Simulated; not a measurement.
The aim was a calculation of C5H10O2, triplet, geometry from GFN2-xTB (a higher spin typed on purpose: for a closed-shell molecule this is an excited state) with CCSD/STO-3G.

Here is a job for the program.
Input:
```yaml
crystal:
  periodic: [false, false, false]
  atoms:
    - {symbol: C, position: [-0.73625456, 0.18031274, 1.50162581]}
    - {symbol: C, position_ang: [-0.60520756, 0.18405462, -0.00498451]}
    - {symbol: C, position_ang: [-1.56034575, -0.77288188, -0.68318510]}
    - {symbol: C, position_ang: [-0.64173758, 1.56773273, -0.61747268]}
    - {symbol: C, position_ang: [0.96848711, -0.34934101, -0.39686554]}
    - {symbol: O, position_ang: [1.84217162, 0.55662477, 0.13610481]}
    - {symbol: O, position_ang: [1.02552288, -1.59639469, -0.19987370]}
    - {symbol: H, position_ang: [-0.06594003, 0.90706390, 1.95627426]}
    - {symbol: H, position_ang: [-1.75933852, 0.43698540, 1.78035443]}
    - {symbol: H, position_ang: [-0.51929729, -0.80943847, 1.89963957]}
    - {symbol: H, position_ang: [-2.57965495, -0.40056188, -0.57585168]}
    - {symbol: H, position_ang: [-1.49643221, -1.76237632, -0.23958998]}
    - {symbol: H, position_ang: [-1.33473584, -0.85712739, -1.74327402]}
    - {symbol: H, position_ang: [0.11509125, 2.21377824, -0.18104230]}
    - {symbol: H, position_ang: [-0.48193302, 1.52016241, -1.69168375]}
    - {symbol: H, position_ang: [-1.62417773, 2.00495061, -0.43322171]}
    - {symbol: H, position_ang: [2.25521264, 0.20545970, 0.94383816]}
basis:
  gaussian:
    orbitals: STO-3G
magnetization: {spin_polarized: true, initial_magnetization: 2}
correlation: {method: ccsd}
```

What the program printed (banner, timings and long lists left out):

```
Error: invalid value for `crystal.atoms`: an atom of a molecule in open space has symbol and position_ang alone
```

Task: Find the mistake and give the fix.

Result: position was typed without its unit. The program stops before any SCF cycle: `Error: invalid value for 'crystal.atoms': an atom of a molecule in open space has symbol and position_ang alone`. Mend: position_ang.
```diff
   atoms:
-    - {symbol: C, position: [-0.73625456, 0.18031274, 1.50162581]}
+    - {symbol: C, position_ang: [-0.73625456, 0.18031274, 1.50162581]}
```
The mended run converges to -340.84298 Eh.
